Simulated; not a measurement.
Cost and result up the ladder for Fe(C5H4CH2OH)2 (C12H14FeO2) (29 atoms). The state is a singlet with charge 0. Geometry: PBE-D4/def2-SVP.

```xyz
29

C     0.664   -1.902    0.103
C     1.063   -2.833   -1.005
C     1.560   -1.106    0.908
C     0.786   -0.425    1.909
C    -0.594   -0.802    1.738
C    -0.669   -1.720    0.634
C    -0.734    1.875   -0.121
C    -1.536    2.650    0.884
C     0.692    1.974   -0.327
C     1.049    1.132   -1.436
C    -0.154    0.514   -1.932
C    -1.253    0.979   -1.130
Fe    0.133    0.051    0.034
O     1.613   -4.051   -0.520
O    -1.738    4.002    0.492
H     0.184   -3.002   -1.677
H     1.855   -2.367   -1.626
H     0.969   -4.415    0.116
H     2.644   -1.025    0.759
H     1.173    0.278    2.657
H    -1.440   -0.438    2.336
H    -1.584   -2.176    0.234
H    -2.500    2.115    1.075
H    -0.996    2.691    1.852
H    -2.111    3.979   -0.410
H     1.381    2.575    0.279
H     2.063    0.969   -1.823
H    -0.216   -0.199   -2.764
H    -2.304    0.678   -1.237
```

The program on 2 threads of AMD EPYC 7R13 on a shared host and a share (18 GiB) of an NVIDIA H100 80GB HBM3. Times are rough, and most runs start from the orbitals of an earlier one. No level here is sound enough to serve as a yardstick. Binding counts from free atoms at the same level (C triplet, Fe quintet, O triplet, H doublet; other spins of the atoms weren't run), without zero-point energy or a counterpoise term.

Single mean-field runs in def2-TZVP are fitted with def2-universal-jkfit. No other spin state of charge 0 was run.

Run but left out: HF/STO-3G (restricted singlet, unstable in another Hartree–Fock run and untested here); MP2/def2-TZVP, CCSD(T)/def2-SVP (restricted singlet, unstable towards broken spin symmetry).

| level | functions | binding energy per atom (eV) | remarks |
| --- | --- | --- | --- |
| PBE0-D4/def2-SVP | 297 | 4.81 | restricted SCF unstable in HF |
| PBE0-D4/def2-TZVP | 563 | 4.74 | restricted SCF unstable in HF |
| r2SCAN-D4/def2-TZVP | 563 | 4.74 | restricted SCF unstable in HF |
| ωB97X-V/def2-TZVP | 563 | 4.69 | restricted SCF unstable in HF |
| PBE-D4/def2-TZVP (with forces) | 563 | 4.90 | restricted SCF unstable in HF |
| PBE-D4/def2-SVP | 297 | 4.98 | restricted SCF unstable in HF |

Question: Estimate how long each takes.

Answer: PBE-D4/def2-SVP 2.2 s; PBE0-D4/def2-TZVP 2.4 s; PBE0-D4/def2-SVP 2.5 s; PBE-D4/def2-TZVP (with forces) 3.1 s; r2SCAN-D4/def2-TZVP 3.2 s; ωB97X-V/def2-TZVP 4.5 s. On shared hardware such times vary by a factor of up to 3.
